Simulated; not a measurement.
A set of 12 reactions (hydrogenolysis), with CCSD(T)/CBS values in kJ/mol:

| reaction | ΔE |
| --- | --- |
| `F[SiH]([SiH3])P` + H₂ → PH₃ + `F[SiH2][SiH3]` | 5.8 |
| `CB(C)[SiH2]Cl` + H₂ → `CB(C)[SiH3]` + HCl | 79.4 |
| `B[SiH]([SiH3])Cl` + H₂ → `B[SiH2][SiH3]` + HCl | 70.4 |
| `CCCC#N` + H₂ → `CCC#N` + CH₄ | -66.1 |
| `C[CH](C)[Al]([OH])[OH]` + H₂ → `C[CH](C)[AlH][OH]` + H₂O | 120.8 |
| `[NH2][AlH][SeH]` + H₂ → `[AlH2][SeH]` + NH₃ | 74.5 |
| `CC(C)BN` + H₂ → `BN` + `CCC` | -27.6 |
| `NC1=C(CCl)[SiH2]1` + H₂ → `NC1=C[SiH2]1` + `CCl` | -36.0 |
| `C[CH]([GeH3])Br` + H₂ → `C[CH2][GeH3]` + HBr | -65.5 |
| `O[Si](O)(F)N[SiH2]F` + H₂ → `O[SiH](F)N[SiH2]F` + H₂O | 99.5 |
| `BO[SiH2]N` + H₂ → `BO[SiH3]` + NH₃ | 48.4 |
| `[CH3][AlH][SiH2]S[SiH3]` + H₂ → `[CH3][AlH][SiH3]` + `[SiH3]S` | 63.4 |

Isolated molecules relaxed with PBE0-D4/def2-TZVP; ΔE leaves out vibrations. CBS: MP2 limit from def2 TZ/QZ plus the TZ coupled-cluster correction, frozen cores. This one scheme is used for every species. DFT in def2-TZVPP. B3LYP here is the variant with VWN-RPA as its local correlation; programs differ in this. For Br, Ge, Se outer-core shells are correlated without core-valence functions, which leaves a few kJ/mol of doubt a bond. Scalar relativity is left out up to krypton. Each species was taken in one conformer, which may not be the lowest. Close contacts that the SMILES don't draw, and that count in the energies: H···Al 1.98 Å in `[CH3][AlH][SiH2]S[SiH3]`.

(1) Give the mean, mean absolute and largest difference (level minus CCSD(T)/CBS, kJ/mol) for: r2SCAN-D4, PBE0-D4, ωB97X-V, ωB97M-V, B2PLYP, r2SCAN, PBE0, B3LYP, MP2/def2-TZVPP, CCSD/def2-TZVPP, CCSD(T)/def2-TZVPP, MP2/def2-QZVPP, SCS-MP2/def2-QZVPP, HF/CBS(def2). (Estimate.)

The largest T1 diagnostic in the set is 0.014, for `B[SiH2][SiH3]` (customary mark 0.02).

CCSD(T)/CBS is a level of theory with its own doubt, and the functionals carry their triple-zeta basis error, so these figures describe this set and don't rank the functionals.

Answers

(1) Computed: 
```json
{"level": "r2SCAN-D4", "mean": "3.2", "mean absolute": "4.0", "largest": "9.4"}
{"level": "PBE0-D4", "mean": "-1.6", "mean absolute": "3.6", "largest": "-6.9"}
{"level": "ωB97X-V", "mean": "-2.9", "mean absolute": "3.3", "largest": "-8.4"}
{"level": "ωB97M-V", "mean": "-0.9", "mean absolute": "2.0", "largest": "-5.0"}
{"level": "B2PLYP", "mean": "-5.5", "mean absolute": "6.1", "largest": "-17.4"}
{"level": "r2SCAN", "mean": "1.5", "mean absolute": "3.1", "largest": "8.1"}
{"level": "PBE0", "mean": "-7.3", "mean absolute": "7.3", "largest": "-12.1"}
{"level": "B3LYP", "mean": "-11.5", "mean absolute": "11.5", "largest": "-30.9"}
{"level": "MP2/def2-TZVPP", "mean": "4.5", "mean absolute": "4.5", "largest": "7.1"}
{"level": "CCSD/def2-TZVPP", "mean": "-7.6", "mean absolute": "7.6", "largest": "-17.4"}
{"level": "CCSD(T)/def2-TZVPP", "mean": "-3.1", "mean absolute": "3.3", "largest": "-7.1"}
{"level": "MP2/def2-QZVPP", "mean": "6.3", "mean absolute": "6.3", "largest": "10.5"}
{"level": "SCS-MP2/def2-QZVPP", "mean": "0.0", "mean absolute": "2.3", "largest": "-5.8"}
{"level": "HF/CBS(def2)", "mean": "-21.7", "mean absolute": "21.7", "largest": "-54.6"}
```

Wall-clock times of runs on species here (2 to 15 atoms): PBE0-D4/def2-TZVPP single point (34 runs), 0.05 to 14 s each on 2 to 4 threads, plus one NVIDIA H100 GPU for 3 of the runs; B97M-V/def2-TZVPP single point (29 runs), 0.15 to 16 s each on 2 to 4 threads, plus one NVIDIA H100 GPU for one of the runs; CCSD(T)/def2-QZVPP single point (10 runs), 0.15 to 28 s each on 2 threads, plus one NVIDIA H100 GPU for one of the runs; wB97M-V/def2-TZVPP single point (34 runs), 0.15 to 20 s each on 2 to 4 threads, plus one NVIDIA H100 GPU for 3 of the runs; MP2/def2-QZVPP single point (24 runs), 3.3 to 37 s each on 2 to 4 threads, plus one NVIDIA H100 GPU for 4 of the runs; PBE0-D4/def2-TZVP vibrational analysis (28 runs), 0.15 s to 3.8 min each on 2 to 4 threads. They ran on various AMD EPYC and Arm Neoverse processors (where recorded). Some hosts and some GPUs were shared, so the times are rough. The program was a development build.
